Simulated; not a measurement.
Species: Ts I. Configuration: [Rn] 5f14 6d10 7s2 7p5 (a chosen configuration; the ground configuration is not known). Calculated with a radial shooting solver on a logarithmic mesh with Libxc functionals: scalar-relativistic Kohn-Sham, SCAN, spin-unpolarised, spherical densities, finite nucleus; meta-GGA in the generalised Kohn-Sham scheme; Fermi nuclear charge, rms radius 6.13 fm (estimated from 0.836 A^(1/3) + 0.57 fm).

Local quantities along the radius. ELF = 1/(1 + alpha^2) is the electron localisation function; alpha = (tau - tau_W)/tau_unif compares the Pauli kinetic energy density with that of the uniform gas; 4 pi r^2 rho is in e/bohr; r v_xc is r times the local exchange-correlation potential (hartree bohr, multiplicative part alone). tau is taken from the large components.

| r (bohr) | ELF | alpha | 4 pi r^2 rho | r v_xc |
|---|---|---|---|---|
| 0.0005044 | 1.000 | 0.009529 | 47.72 | -0.1868 |
| 0.0005919 | 1.000 | 0.01079 | 55.96 | -0.2007 |
| 0.000689 | 1.000 | 0.01224 | 64.76 | -0.2157 |
| 0.0008086 | 1.000 | 0.01411 | 75.07 | -0.2333 |
| 0.0009489 | 1.000 | 0.01644 | 86.44 | -0.2527 |
| 0.001114 | 1.000 | 0.01937 | 98.82 | -0.2741 |
| 0.001307 | 0.999 | 0.02312 | 112.1 | -0.2974 |
| 0.001521 | 0.999 | 0.02775 | 125.2 | -0.3211 |
| 0.001785 | 0.999 | 0.03418 | 139.3 | -0.3478 |
| 0.002095 | 0.998 | 0.04292 | 153.1 | -0.3762 |
| 0.002458 | 0.997 | 0.05509 | 165.9 | -0.4060 |
| 0.002885 | 0.995 | 0.07248 | 177.1 | -0.4373 |
| 0.003386 | 0.990 | 0.09799 | 185.7 | -0.4701 |
| 0.003941 | 0.982 | 0.1341 | 190.6 | -0.5036 |
| 0.004625 | 0.964 | 0.1923 | 191.9 | -0.5439 |
| 0.005428 | 0.926 | 0.2836 | 188.9 | -0.5964 |
| 0.00637 | 0.846 | 0.4269 | 181.9 | -0.6752 |
| 0.007475 | 0.707 | 0.6434 | 172.4 | -0.6787 |
| 0.008702 | 0.542 | 0.9200 | 163.4 | -0.1729 |
| 0.01021 | 0.397 | 1.232 | 156.7 | -0.8246 |
| 0.01198 | 0.334 | 1.412 | 156.4 | -0.6348 |
| 0.01406 | 0.358 | 1.339 | 165.3 | -0.6386 |
| 0.0165 | 0.461 | 1.081 | 183.8 | -0.5987 |
| 0.01921 | 0.596 | 0.8239 | 207.3 | -1.074 |
| 0.02255 | 0.709 | 0.6409 | 232.0 | -0.9755 |
| 0.02646 | 0.758 | 0.5650 | 247.6 | -1.050 |
| 0.03105 | 0.736 | 0.5981 | 247.5 | -1.138 |
| 0.03644 | 0.629 | 0.7672 | 231.4 | -0.8978 |
| 0.04242 | 0.466 | 1.070 | 210.2 | -0.9064 |
| 0.04978 | 0.353 | 1.354 | 196.6 | -1.076 |
| 0.05841 | 0.388 | 1.256 | 203.6 | -1.017 |
| 0.06855 | 0.542 | 0.9184 | 227.7 | -1.194 |
| 0.08044 | 0.673 | 0.6971 | 248.4 | -1.552 |
| 0.0944 | 0.681 | 0.6852 | 243.1 | -1.603 |
| 0.1099 | 0.552 | 0.9002 | 213.0 | -0.8511 |
| 0.129 | 0.373 | 1.297 | 180.3 | -1.490 |
| 0.1513 | 0.375 | 1.292 | 173.9 | -1.405 |
| 0.1776 | 0.560 | 0.8873 | 190.5 | -1.709 |
| 0.2084 | 0.692 | 0.6674 | 195.9 | -1.954 |
| 0.2426 | 0.665 | 0.7104 | 167.9 | -1.881 |
| 0.2847 | 0.457 | 1.090 | 119.7 | -1.540 |
| 0.3341 | 0.296 | 1.542 | 87.86 | -1.480 |
| 0.3921 | 0.427 | 1.159 | 83.54 | -1.247 |
| 0.4601 | 0.628 | 0.7689 | 86.86 | -1.946 |
| 0.5357 | 0.639 | 0.7511 | 78.93 | -1.868 |
| 0.6286 | 0.527 | 0.9471 | 60.61 | -1.476 |
| 0.7377 | 0.436 | 1.138 | 43.97 | -1.518 |
| 0.8657 | 0.459 | 1.085 | 33.48 | -1.353 |
| 1.016 | 0.542 | 0.9201 | 26.39 | -1.425 |
| 1.183 | 0.567 | 0.8733 | 20.29 | -1.325 |
| 1.388 | 0.515 | 0.9695 | 14.38 | -1.248 |
| 1.629 | 0.458 | 1.088 | 9.791 | -1.201 |
| 1.911 | 0.446 | 1.115 | 6.662 | -1.100 |
| 2.243 | 0.484 | 1.034 | 4.590 | -1.051 |
| 2.632 | 0.547 | 0.9097 | 3.139 | -1.118 |
| 3.064 | 0.599 | 0.8183 | 2.084 | -1.034 |
| 3.596 | 0.551 | 0.9031 | 1.220 | -0.5992 |
| 4.22 | 0.440 | 1.127 | 0.6195 | -1.312 |
| 4.952 | 0.267 | 1.659 | 0.2621 | -0.1406 |
| 5.811 | 0.100 | 3.002 | 0.08873 | -0.1922 |
| 6.765 | 0.026 | 6.180 | 0.02523 | -0.2099 |
| 7.939 | 0.004 | 15.92 | 0.005145 | -0.1475 |
| 9.316 | 0.000 | 50.49 | 0.0007736 | -0.07846 |

On this mesh the ELF has minima near r = 0.012, 0.050, 0.13, 0.33, 0.74, 1.9 bohr, which separate the shells, and maxima near 0.026 (0.76), 0.094 (0.68), 0.21 (0.69), 0.54 (0.64), 1.2 (0.57), 3.1 (0.60).

Self-consistent cycle (total energy in hartree, residual of the potential): 1: -52893.86798, 2e+01; 2: -52897.83172, 1e+01; 3: -52896.89697, 2e+00; 4: -52896.52728, 3e-01; 5: -52896.66904, 3e-02; 6: -52896.68334, 5e-03; 7: -52896.68432, 1e-03; 8: -52896.68401, 4e-04; 9: -52896.68403, 1e-04; 10: -52896.68403, 6e-05; 11: -52896.68403, 3e-05; 12: -52896.68403, 8e-06.

Time and hardware: the run behind this took 0.19 s (wall time) on one thread of Arm Neoverse V2. The host was shared, so the time is rough.
